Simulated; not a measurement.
A set of 12 reactions (ligand exchange), with CCSD(T)/CBS values in kJ/mol:

```csv
reaction,ΔE
`C[C](=N)[SnH3]` + CH₃OH → `C[O][SnH3]` + `CC=N`,-36.7
`FB(Cl)Cl` + CH₃OH → `COB(Cl)Cl` + H–F,-9.0
`[CH3][GaH][CH3]` + `NCF` → `[CH3][GaH][NH]CF` + CH₄,-72.4
`C#C[SiH2][GeH3]` + CH₃OH → `CO[SiH2][GeH3]` + `C#C`,-45.4
`[AlH2][S][AlH][SiH3]` + `O[SiH](O)Br` → `O[SiH](Br)[O][AlH2]` + `[SiH3][AlH][SH]`,-36.4
`CB[CH2][SbH2]` + CH₃SH → `C[S][SbH2]` + `CBC`,-30.7
`C[SiH2]SB(O)O` + `[NH2][GeH3]` → `C[SiH2][NH][GeH3]` + `OB(O)S`,10.7
`C[SiH2]O[SiH2]F` + `[NH2][AlH2]` → `F[SiH2][NH][AlH2]` + `C[SiH2]O`,55.5
`O[Si](O)(F)F` + H₂Se → `O[Si](O)(F)[SeH]` + H–F,93.5
`O[Si](O)(Cl)[SiH2]Cl` + H–F → `O[Si](O)(F)Cl` + `[SiH3]Cl`,-156.4
`C[SiH](O)[SiH](O)O` + `CN[SiH2]F` → `CN([SiH2]F)[SiH](O)O` + `C[SiH2]O`,-93.2
`C[Si](O)(Br)O[SiH3]` + `OBCO` → `OCBO[SiH3]` + `C[Si](O)(O)Br`,30.7
```

Calculated with an electronic-structure code (gas phase, PBE0-D4/def2-TZVP geometries, no zero-point term in ΔE). CBS: MP2 limit from def2 TZ/QZ plus the TZ coupled-cluster correction, frozen cores. This one scheme is used for every species. DFT in def2-TZVPP. B3LYP here is the variant with VWN-RPA as its local correlation; programs differ in this. Elements past krypton have def2 core potentials. For Br, Ga, Ge, Sb, Se, Sn outer-core shells are correlated without core-valence functions, which leaves a few kJ/mol of doubt a bond. Scalar relativity is left out up to krypton. One conformer a species, not always the lowest. Close contacts that the SMILES don't draw, and that count in the energies: H···Al 2.01 Å in `[AlH2][S][AlH][SiH3]`.

Problem. Give the mean, mean absolute and largest difference (level minus CCSD(T)/CBS, kJ/mol) for: PBE-D4, r2SCAN-D4, PBE0-D4, B3LYP-D4, ωB97X-V, ωB97M-V, B2PLYP, PBE, B3LYP, HF/def2-TZVPP, CCSD/def2-TZVPP, HF/def2-QZVPP, MP2/def2-QZVPP, HF/CBS(def2). (Best estimate.)

Solution. The calculation gave: 
| level | mean | mean absolute | largest |
| --- | --- | --- | --- |
| PBE-D4 | 6.7 | 10.7 | 24.9 |
| r2SCAN-D4 | 2.1 | 3.9 | 9.3 |
| PBE0-D4 | 5.0 | 7.9 | 15.4 |
| B3LYP-D4 | 0.0 | 4.0 | -10.9 |
| ωB97X-V | 0.3 | 3.4 | 8.3 |
| ωB97M-V | 0.1 | 3.1 | 7.5 |
| B2PLYP | -1.3 | 5.6 | -14.0 |
| PBE | 6.2 | 10.4 | 27.4 |
| B3LYP | -0.7 | 8.8 | -19.3 |
| HF/def2-TZVPP | -6.8 | 17.8 | -38.8 |
| CCSD/def2-TZVPP | -0.7 | 4.6 | -11.5 |
| HF/def2-QZVPP | -7.3 | 19.0 | -41.2 |
| MP2/def2-QZVPP | -1.0 | 2.5 | -7.7 |
| HF/CBS(def2) | -7.4 | 19.1 | -41.6 |

The largest T1 diagnostic in the set is 0.014, for `C[C](=N)[SnH3]` (customary mark 0.02).

CCSD(T)/CBS is a level of theory with its own doubt, and the functionals carry their triple-zeta basis error, so these figures describe this set and don't rank the functionals.

Wall times of runs on species here (2 to 15 atoms): PBE-D4/def2-TZVPP single point (43 runs), 0.2 to 17 s each on 2 to 4 threads, plus one NVIDIA H100 GPU for 5 of the runs; B97M-V/def2-TZVPP single point (33 runs), 0.45 to 20 s each on 2 to 4 threads, plus one NVIDIA H100 GPU for one of the runs; CCSD(T)/def2-QZVPP single point (11 runs), 0.75 to 87 s each on 2 to 4 threads, plus one NVIDIA H100 GPU for 2 of the runs; PBE0-D4/def2-TZVP vibrational analysis (32 runs), 1.2 s to 4.7 min each on 2 to 4 threads, plus one NVIDIA H100 GPU for one of the runs. They ran on various AMD EPYC, Arm Neoverse and Intel Xeon processors (where recorded). Some hosts and some GPUs were shared with other jobs. The program was a development build.
